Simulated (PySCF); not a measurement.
Molecule: `InChI=1S/C4H9O.Ga.2H/c1-4(2,3)5;;;/h1-3H3;;;/q-1;+1;;`.

Structure with atom numbers: `[CH3:1][C:2]([CH3:3])([CH3:4])[O:5][GaH2:6]`. Hydrogens are named by the atom that carries them.

Geometry PBE0-D3(BJ)/def2-SVP throughout; GIAO in PySCF 2.14.0 with density-fitted response routines, gas phase, one conformer, non-relativistic; equivalent atoms averaged; basis pcSseg-1.

Question: How do the shifts δ (against TMS, H2O, GaH4- at the same level) depend on the functional? (ppm; last column core-seconds on 1 thread of an Arm Neoverse V1, shared host; the GGAs took longer than the global hybrids here, which isn't the general rule, and the cause wasn't traced)

Answer: 
```csv
functional,kind,C2,C1/C3/C4,O5,Ga6,H(Ga6),H(C1)/H(C3)/H(C4),core-s
HF,Hartree–Fock,62.1,33.6,130.1,271.1,4.67,1.18,12
LDA,LDA,80.8,37.6,296.6,447.4,6.19,1.42,31
PBE,GGA,77.9,36.2,267.4,378.5,5.78,1.38,36
BLYP,GGA,79.4,36.8,276.4,374.2,5.76,1.38,38
BP86,GGA,78.5,36.3,265.4,383.5,5.84,1.39,38
OPBE,GGA,72.9,33.6,219.9,320.1,5.43,1.31,38
KT2,GGA,77.2,35.4,262.4,370.5,5.72,1.39,38
KT3,GGA,74.7,34.2,234.7,318.1,5.34,1.32,38
B97-D,GGA,76.5,35.5,247.2,353.9,5.65,1.38,38
B3LYP,global hybrid,75.8,36.2,241.2,359.6,5.50,1.32,24
PBE0,global hybrid,73.5,35.5,223.5,354.6,5.44,1.31,26
mPW1PW91,global hybrid,73.4,35.4,219.8,351.1,5.41,1.30,25
WP04,global hybrid,77.6,34.5,190.4,273.2,4.68,1.23,24
B97-2,global hybrid,73.0,35.0,215.4,338.7,5.35,1.30,25
BHandHLYP,global hybrid,70.7,35.4,195.9,329.6,5.13,1.26,26
CAM-B3LYP,range-separated hybrid,73.7,36.1,223.9,374.0,5.41,1.31,36
wB97X-D,range-separated hybrid,72.6,35.8,214.1,371.7,5.40,1.30,33
LC-wPBE,range-separated hybrid,70.3,34.9,185.9,369.2,5.21,1.28,47
```

Question: Which nucleus moves most, in ppm?

Answer: Ga6 (Ga bonded to O, 2 H): from 271.1 ppm with HF to 447.4 ppm with LDA. The smallest spread is 0.25 ppm, at H(C1)/H(C3)/H(C4). Proton shifts span only some 12 ppm, so a few tenths of a ppm matter as much there as several ppm in carbon.

Relativistic effects, spin–orbit coupling among them, are left out; they matter for Ga and for the light atoms bonded to it.
